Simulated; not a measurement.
The numbers below are computed, except where a source is named.
Species: neutral rutherfordium. Configuration: [Rn] 5f14 6d1 7s2 7f1 (not the ground configuration).

Code: a radial shooting solver on a logarithmic mesh with Libxc functionals. Model: scalar-relativistic Kohn-Sham, PBE, spin-unpolarised, spherical densities, point nucleus.

Energy parts (hartree):
| part | energy |
|---|---|
| total | -38524.6084 |
| kinetic | 48611.0649 |
| electron-nucleus | -100551.3610 |
| Hartree | 14008.9162 |
| exchange-correlation | -593.2285 |

Orbitals (lengths in bohr, moments of r in powers of bohr; <r^-3> diverges for s and p1/2):
1s: occ. 2; eigenvalue (hartree) -5818.303; <r> 0.01119; <1/r> 158.3; <r^4> 9.732e-08
2s: occ. 2; eigenvalue (hartree) -1143.543; <r> 0.04696; <1/r> 37.30; <r^4> 0.00001247
2p: occ. 6; eigenvalue (hartree) -897.2568; <r> 0.04577; <1/r> 28.35; <r^-3> 81830; <r^4> 0.00001338
3s: occ. 2; eigenvalue (hartree) -299.7675; <r> 0.1218; <1/r> 13.49; <r^4> 0.0004404
3p: occ. 6; eigenvalue (hartree) -233.3348; <r> 0.1295; <1/r> 11.04; <r^-3> 20860; <r^4> 0.0005950
3d: occ. 10; eigenvalue (hartree) -187.2596; <r> 0.1187; <1/r> 10.07; <r^-3> 2028; <r^4> 0.0004699
4s: occ. 2; eigenvalue (hartree) -81.89013; <r> 0.2609; <1/r> 5.905; <r^4> 0.008409
4p: occ. 6; eigenvalue (hartree) -60.35914; <r> 0.2876; <1/r> 4.963; <r^-3> 5845; <r^4> 0.01275
4d: occ. 10; eigenvalue (hartree) -42.79615; <r> 0.2969; <1/r> 4.466; <r^-3> 529.7; <r^4> 0.01556
4f: occ. 14; eigenvalue (hartree) -25.50158; <r> 0.2851; <1/r> 4.123; <r^-3> 123.3; <r^4> 0.01512
5s: occ. 2; eigenvalue (hartree) -19.59940; <r> 0.5242; <1/r> 2.754; <r^4> 0.1313
5p: occ. 6; eigenvalue (hartree) -12.62442; <r> 0.5998; <1/r> 2.302; <r^-3> 1560; <r^4> 0.2311
5d: occ. 10; eigenvalue (hartree) -6.48977; <r> 0.6882; <1/r> 1.942; <r^-3> 120.3; <r^4> 0.4316
6s: occ. 2; eigenvalue (hartree) -3.11842; <r> 1.137; <1/r> 1.177; <r^4> 2.997
6p: occ. 6; eigenvalue (hartree) -1.48677; <r> 1.453; <1/r> 0.8914; <r^-3> 242.1; <r^4> 8.542
5f: occ. 14; eigenvalue (hartree) -0.90513; <r> 0.9398; <1/r> 1.408; <r^-3> 16.35; <r^4> 2.271
7s: occ. 2; eigenvalue (hartree) -0.41456; <r> 3.026; <1/r> 0.4138; <r^4> 159.0
6d: occ. 1; eigenvalue (hartree) -0.29889; <r> 2.454; <1/r> 0.5219; <r^-3> 7.239; <r^4> 93.02
7f: occ. 1; eigenvalue (hartree) -0.01349; <r> 28.49; <1/r> 0.04594; <r^-3> 0.001460; <r^4> 1132000

The highest occupied level is 7f at -0.367 eV. The density falls to 0.001 e/bohr^3 at r = 4.57 bohr.

The run behind this took 0.32 s of wall time on one thread (processor not recorded).
